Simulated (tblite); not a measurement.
Species: C6H13P.
Bonds: C1–C2, C2–C3, C3–C4, C4–P5, P5–C6, C6–C7, C1–C7. Hydrogens: H8, H9 on C1; H10, H11 on C2; H12, H13 on C3; H14, H15 on C4; H16 on P5; H17, H18 on C6; H19, H20 on C7.

Computed with GFN2-xTB (tblite), gas phase: L-BFGS steps from a force-field or distance-geometry start until the largest atomic force falls under 0.01 eV/Å.

Step 36: E = -598.4930 eV
```
atom  x, y, z in Å  |  force x, y, z in eV/Å
C1     -0.7143   -1.1141   -0.6604    0.022   0.001  -0.016
C2      0.2574   -1.4255    0.4846   -0.013   0.003  -0.008
C3      1.6290   -0.7674    0.3403    0.017  -0.021   0.006
C4      1.5532    0.7429    0.1142    0.000   0.007   0.007
P5      0.1745    1.5308    1.0920    0.001   0.018   0.009
C6     -1.1832    1.3489   -0.1727   -0.015   0.020  -0.013
C7     -1.7546   -0.0608   -0.2772   -0.010  -0.002   0.007
H8     -1.2390   -2.0271   -0.9515   -0.020   0.017   0.039
H9     -0.1576   -0.7721   -1.5337   -0.008  -0.017  -0.051
H10    -0.1880   -1.0902    1.4257    0.003   0.018   0.030
H11     0.3997   -2.5053    0.5644    0.030  -0.004  -0.004
H12     2.1955   -0.9612    1.2530   -0.005  -0.021   0.034
H13     2.1733   -1.2353   -0.4840    0.013   0.034  -0.044
H14     2.4896    1.2100    0.4285    0.022  -0.001   0.017
H15     1.4076    0.9786   -0.9438   -0.013  -0.019  -0.007
H16     0.4931    2.8371    0.6800    0.009  -0.015   0.008
H17    -1.9763    2.0403    0.1252   -0.045  -0.001   0.032
H18    -0.8068    1.6798   -1.1449    0.025  -0.028  -0.041
H19    -2.5559   -0.0589   -1.0214    0.012   0.023  -0.039
H20    -2.2021   -0.3398    0.6787   -0.025  -0.011   0.033
```

Step 37: E = -598.4936 eV
```
atom  x, y, z in Å  |  force x, y, z in eV/Å
C1     -0.7140   -1.1160   -0.6593   -0.002   0.018  -0.020
C2      0.2573   -1.4246    0.4859    0.010   0.015  -0.009
C3      1.6295   -0.7689    0.3388    0.026   0.023  -0.003
C4      1.5538    0.7423    0.1150   -0.003   0.026   0.016
P5      0.1748    1.5309    1.0938    0.000   0.002  -0.020
C6     -1.1832    1.3484   -0.1718   -0.011   0.027  -0.005
C7     -1.7544   -0.0616   -0.2790   -0.018   0.018   0.008
H8     -1.2408   -2.0287   -0.9463   -0.018   0.004   0.030
H9     -0.1589   -0.7766   -1.5344   -0.001  -0.019  -0.050
H10    -0.1863   -1.0847    1.4259   -0.004   0.015   0.037
H11     0.3990   -2.5034    0.5684    0.028  -0.029   0.003
H12     2.1998   -0.9641    1.2487   -0.011  -0.025   0.037
H13     2.1714   -1.2335   -0.4888    0.009   0.020  -0.044
H14     2.4891    1.2113    0.4320    0.013  -0.019   0.005
H15     1.4087    0.9801   -0.9431   -0.010  -0.024   0.012
H16     0.4933    2.8367    0.6799    0.010  -0.014   0.010
H17    -1.9768    2.0390    0.1280   -0.039  -0.009   0.027
H18    -0.8070    1.6826   -1.1436    0.019  -0.040  -0.023
H19    -2.5522   -0.0571   -1.0272    0.012   0.016  -0.038
H20    -2.2081   -0.3414    0.6742   -0.011  -0.005   0.026
```

Step 38: E = -598.4944 eV
```
atom  x, y, z in Å  |  force x, y, z in eV/Å
C1     -0.7141   -1.1180   -0.6582   -0.025   0.032  -0.017
C2      0.2576   -1.4238    0.4867    0.031   0.020  -0.004
C3      1.6303   -0.7700    0.3374    0.029   0.059  -0.011
C4      1.5544    0.7422    0.1163   -0.001   0.035   0.022
P5      0.1753    1.5319    1.0953   -0.007  -0.017  -0.041
C6     -1.1833    1.3487   -0.1709   -0.009   0.024   0.005
C7     -1.7542   -0.0619   -0.2808   -0.021   0.034   0.005
H8     -1.2441   -2.0304   -0.9390   -0.013  -0.005   0.019
H9     -0.1612   -0.7829   -1.5366    0.001  -0.021  -0.040
H10    -0.1844   -1.0806    1.4266   -0.004   0.007   0.031
H11     0.3998   -2.5022    0.5709    0.021  -0.039   0.010
H12     2.2036   -0.9673    1.2454   -0.017  -0.025   0.027
H13     2.1699   -1.2307   -0.4940    0.003   0.010  -0.032
H14     2.4887    1.2125    0.4361    0.005  -0.032  -0.008
H15     1.4099    0.9813   -0.9421   -0.006  -0.024   0.030
H16     0.4939    2.8365    0.6791    0.011  -0.008   0.011
H17    -1.9781    2.0375    0.1316   -0.025  -0.015   0.013
H18    -0.8070    1.6851   -1.1428    0.006  -0.048   0.002
H19    -2.5476   -0.0544   -1.0340    0.012   0.008  -0.028
H20    -2.2146   -0.3429    0.6698    0.008   0.006   0.007
```

Problem. Estimate the geometry and energy of step 39. (The exact step hangs on the optimiser's Hessian estimate; all steps are aligned on step 38, rigid shifts and turns removed.)

Solution. E = -598.4952 eV, largest force 0.075 eV/Å
```
atom  x, y, z in Å  |  force x, y, z in eV/Å
C1     -0.7150   -1.1196   -0.6572   -0.036   0.035  -0.009
C2      0.2587   -1.4238    0.4865    0.039   0.020  -0.001
C3      1.6315   -0.7698    0.3369    0.021   0.070  -0.015
C4      1.5549    0.7430    0.1183    0.004   0.030   0.021
P5      0.1758    1.5340    1.0957   -0.018  -0.029  -0.040
C6     -1.1834    1.3500   -0.1701   -0.008   0.010   0.011
C7     -1.7540   -0.0611   -0.2819   -0.017   0.036  -0.003
H8     -1.2496   -2.0320   -0.9295   -0.005  -0.007   0.008
H9     -0.1648   -0.7910   -1.5402   -0.003  -0.022  -0.023
H10    -0.1826   -1.0806    1.4272    0.000  -0.002   0.018
H11     0.4033   -2.5021    0.5697    0.011  -0.034   0.014
H12     2.2053   -0.9699    1.2444   -0.018  -0.021   0.008
H13     2.1697   -1.2265   -0.4981   -0.001   0.003  -0.012
H14     2.4886    1.2131    0.4405    0.004  -0.032  -0.018
H15     1.4111    0.9815   -0.9405   -0.002  -0.018   0.036
H16     0.4953    2.8371    0.6770    0.012   0.000   0.011
H17    -1.9802    2.0359    0.1355   -0.006  -0.014  -0.005
H18    -0.8071    1.6869   -1.1426   -0.009  -0.047   0.025
H19    -2.5423   -0.0508   -1.0408    0.007   0.001  -0.013
H20    -2.2204   -0.3437    0.6661    0.024   0.020  -0.015
```

The energy changes by -0.0008 eV. The first-order estimate −F·Δx gives -0.0011 eV and the mean of the old and new forces, exact on a quadratic surface, -0.0008 eV. The step makes an angle of 72° with the force vector and moves no atom by more than 0.011 Å.

The cost below is that of the whole relaxation. Hardware: an Arm Neoverse N1 with one thread, no GPU, shared host with 64 logical CPUs at a one-minute load of 33. Cost: 0.62 s wall.
